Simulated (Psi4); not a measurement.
C6H12O2Si, singlet, geometry from GFN2-xTB, with bond 15-7 at 2.0 times its length. Base run: R2SCAN/STO-3G run with Psi4.

Geometry (Å):
```xyz
21

C      3.2932    -0.0480    -0.2981
C      2.5995    -0.6416     0.6621
C      1.1230    -0.5898     0.7507
O      0.4990    -1.1340     1.6295
O      0.5477     0.1055    -0.2182
Si    -1.1134     0.3348    -0.3727
C     -1.1667     1.3974    -1.9461
C     -1.7708     1.2652     1.1501
C     -1.9680    -1.3479    -0.6079
H      2.7971     0.5115    -1.0739
H      4.3682    -0.1003    -0.3408
H      3.0709    -1.2086     1.4520
H     -2.1918     1.6442    -2.1980
H     -0.6248     2.3292    -1.8195
H     -0.3018     0.3594    -3.6452
H     -1.6200     0.6771     2.0508
H     -2.8321     1.4749     1.0634
H     -1.2570     2.2135     1.2867
H     -1.5658    -1.8792    -1.4669
H     -3.0366    -1.2359    -0.7604
H     -1.8203    -1.9761     0.2658
```
All else is at Psi4's defaults (density fitting).
Base energy -667.17702 Eh.

Each row names what was changed in the base input (with any setting that the change needs).

```csv
change,ΔE vs base (µEh),SCF cycles,grid points,basis functions,outcome
base,0.0,13,441341,61,converged
df_basis_scf = def2-universal-jkfit,0.0,13,441341,61,converged
scf_initial_accelerator = ediis,0.0,13,441341,61,converged
guess = huckel,0.0,18,441341,61,converged
diis_max_vecs = 3,-,-,-,61,not converged
dft_radial_points = 35,5069,13,210197,61,converged
scf_type = disk_df,0.0,13,441341,61,converged
guess = sadno,0.0,17,441341,61,converged
damping_percentage = 20,-1.2,28,441341,61,converged
df_basis_scf = cc-pvtz-jkfit,2875,13,441341,61,converged
level_shift = 1.0,0.0,20,441341,61,converged
cholesky_tolerance = 1e-3 (with scf_type cd),-,-,-,61,too little memory
scf_type = out_of_core,3498,13,441341,61,converged
```

- cholesky_tolerance = 1e-3 (with scf_type cd): ended with `Fatal Error: Disk algorithm for CD JK not implemented.` This comes from the memory given to this run: Psi4 keeps Cholesky vectors in memory alone, and scf_type cd is a valid setting that works when they fit.
